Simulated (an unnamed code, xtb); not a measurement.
System: C2H6AlCl (charge 0, singlet). SMILES: [CH3][Al]([CH3])[Cl]

Atoms: C1, Al2, C3, Cl4, H5, H6, H7, H8, H9, H10. Bonds: C1-Al2, C1-H5, C1-H6, C1-H7, Al2-C3, Al2-Cl4, C3-H8, C3-H9, C3-H10.

Optimised bond lengths (Å) and angles (degrees) at several levels: GFN-FF with xtb; SVWN5/def2-TZVP with the unnamed code; B3LYP-D3(BJ)/def2-TZVP with the unnamed code.

```
coordinate  GFN-FF  SVWN5/def2-TZVP  B3LYP-D3(BJ)/def2-TZVP
----------  ------  ---------------  ----------------------
C1-Al2       1.946            1.928                   1.946
C1-H5        1.087            1.101                   1.092
C1-H6        1.087            1.103                   1.094
Al2-C3       1.946            1.928                   1.946
Al2-Cl4      2.177            2.106                   2.123
Al2-C1-H5    111.2            112.9                   112.6
Al2-C1-H6    110.1            110.5                   110.7
```
